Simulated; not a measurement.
All-electron atom: No IV in [Rn] 5f12 6d1 (not the ground configuration). Calculated with a radial shooting solver on a logarithmic mesh with Libxc functionals: scalar-relativistic Kohn-Sham, PBE, spin-polarised, spherical densities, point nucleus; open shells are filled with parallel spins first (spin-orbit coupling, left out, can overturn this in heavy ions).

Normalised radial functions P(r) = r R(r), r in bohr:

r            6p up  6d down
0.0006678   0.0019   0.0000
0.0009051   0.0030   0.0000
0.001227    0.0048   0.0000
0.001662    0.0077   0.0001
0.002253    0.0123   0.0001
0.003053    0.0194   0.0003
0.004138    0.0304   0.0006
0.005653    0.0474   0.0013
0.007662    0.0712   0.0027
0.01038     0.1028   0.0058
0.01407     0.1403   0.0119
0.01907     0.1750   0.0238
0.02585     0.1886   0.0450
0.03503     0.1528   0.0783
0.04748     0.0436   0.1216
0.06434    -0.1226   0.1587
0.0872     -0.2498   0.1533
0.1182     -0.1883   0.0645
0.1602      0.0978  -0.0984
0.2171      0.3483  -0.2213
0.2942      0.1864  -0.1449
0.3987     -0.3125   0.1296
0.5404     -0.5015   0.3385
0.7382      0.0220   0.1991
1           0.7299  -0.2191
1.356       0.9780  -0.6127
1.838       0.7172  -0.7580
2.491       0.3234  -0.6345
3.375       0.0855  -0.3697
4.574       0.0116  -0.1357
6.2         0.0006  -0.0278

6p up: eigenvalue -58.427 eV, 4 radial nodes at r = 0.0517, 0.147, 0.332, 0.732 bohr, <r> = 1.48 bohr, 90 % of the charge inside 2.13 bohr. 6d down (empty): eigenvalue -24.773 eV, 3 radial nodes at r = 0.135, 0.350, 0.864 bohr, <r> = 2.19 bohr, 90 % of the charge inside 3.26 bohr.

The calculation behind this took 0.43 s of wall time on one thread (processor not recorded).
